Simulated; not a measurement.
The numbers below are computed, except where a source is named.
All-electron atom: Mg2+ in [Ne]. Code: a radial shooting solver on a logarithmic mesh with Libxc functionals. Model: non-relativistic Kohn-Sham, SCAN, spin-polarised, spherical densities, point nucleus; meta-GGA in the generalised Kohn-Sham scheme.

Local quantities along the radius. ELF = 1/(1 + alpha^2) is the electron localisation function; alpha = (tau - tau_W)/tau_unif compares the Pauli kinetic energy density with that of the uniform gas (summed over spins); 4 pi r^2 rho is in e/bohr.

r (bohr)    ELF     alpha  4 pi r^2 rho
0.006963  1.000  0.007691        0.5629
0.008505  1.000  0.008084        0.8093
0.01047   1.000  0.008615         1.170
0.01279   1.000  0.009288         1.652
0.01562   1.000   0.01018         2.303
0.01923   1.000   0.01146         3.201
0.02349   1.000   0.01317         4.314
0.02892   1.000   0.01575         5.745
0.03533   1.000   0.01946         7.359
0.04349   0.999   0.02550         9.189
0.05312   0.999   0.03510         10.92
0.06541   0.997   0.05274         12.41
0.07989   0.993   0.08499         13.22
0.09836   0.977    0.1544         13.15
0.1201    0.916    0.3023         12.13
0.1479    0.703    0.6496         10.37
0.1807    0.364     1.321         8.607
0.2207    0.195     2.032         7.532
0.2717    0.227     1.845         7.659
0.3318    0.437     1.135         8.853
0.4086    0.703    0.6507         10.39
0.499     0.824    0.4629         11.08
0.6144    0.865    0.3956         10.28
0.7504    0.862    0.4004         8.161
0.9239    0.816    0.4742         5.335
1.128     0.702    0.6512         2.902
1.389     0.459     1.087         1.211
1.697     0.181     2.124        0.3993
2.089     0.034     5.349       0.09023
2.552     0.004     16.46       0.01477

On this mesh the ELF has minima near r = 0.24 bohr, which separate the shells, and maxima near 0.68 (0.87).

Run time: the calculation behind this took 0.11 s on one thread of Arm Neoverse N1. The host was shared with other jobs, which can slow a run.
